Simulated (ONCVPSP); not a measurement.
## Rn (Z = 86), ONCV: configuration errors across variants

* Element: radon (Rn)
* Generator: ONCVPSP 4.0.1
* Type: optimised norm-conserving Vanderbilt (ONCV)
* Functional: BLYP
* Relativity: scalar-relativistic
* Frozen core: [Kr] 4d10 4f14
* Valence charge: 26
* Reference configuration: 5s2 5p6 5d10 6s2 6p6
* Partial waves: 5s+6s: rc 1.40 bohr, ncon 3, nbas 6, qcut 11.1 1/bohr, 2 projectors; 5p+6p: rc 1.40 bohr, ncon 4, nbas 9, qcut 11.7 1/bohr, 2 projectors; 5d: rc 1.60 bohr, ncon 4, nbas 9, qcut 8.1 1/bohr, 1 projector
* Local potential: polynomial inside 1.20 bohr (lpopt 5, dvloc0 2 Ha)
* Core correction: Teter function, fcfact 1.5, rcfact 1.6

All-electron excitation energies from the reference (eV): (1) 5s2 5p6 5d10 6s2 6p5 11.574; (2) 5s2 5p6 5d10 6s2 6p4 31.790; (3) 5s2 5p6 5d10 6s2 6p3 61.361; (4) 5s2 5p6 5d10 6s2 6p2 100.873.

3 further variants failed, have other tests or another functional or relativity, and are left out.

Errors AE − PS in meV (a dash: test not solved or not reliable):

| change | (1) | (2) | (3) | (4) | bound ghosts | GHOST(+) flags above zero |
| --- | --- | --- | --- | --- | --- | --- |
| base | -6.0 | -17 | -33 | -56 | none | s |
| local potential polynomial inside 1.20 bohr (lpopt 5, dvloc0 1.5 Ha) | -4.8 | -15 | -31 | -55 | none | p |
| s: qcut 12.7; p: qcut 13.4; d: qcut 9.3 | -5.8 | -16 | -32 | -55 | none | none |
| core correction Teter function, fcfact 5.1, rcfact 1.6 | -6.0 | -17 | -34 | -59 | none | s |
| local potential polynomial inside 1.20 bohr (lpopt 5, dvloc0 -1 Ha) | -5.6 | -16 | -32 | -56 | none | s |
| core correction Teter function, fcfact 1.5, rcfact 0.94 | -5.9 | -16 | -32 | -54 | none | s |
| s: rc 1.82 | -6.0 | -17 | -33 | -56 | none | none |
| all radii but the core radius scaled by about 0.80 (s 1.12, p 1.12, d 1.28 bohr); local potential polynomial inside 0.96 bohr (lpopt 5, dvloc0 2 Ha) | -5.0 | -14 | -29 | -48 | none | s |
| d: nproj 3 | -5.9 | -17 | -33 | -55 | none | s |

Question: Give the same row for: s: rc 2.

Answer: -5.9, -16, -32, -53; bound ghosts: none; GHOST(+) flags above zero: none.

Timing: 10 timed runs behind this needed 5.2 to 6.9 s of wall time each (median 5.8 s), on one thread (processor not recorded).
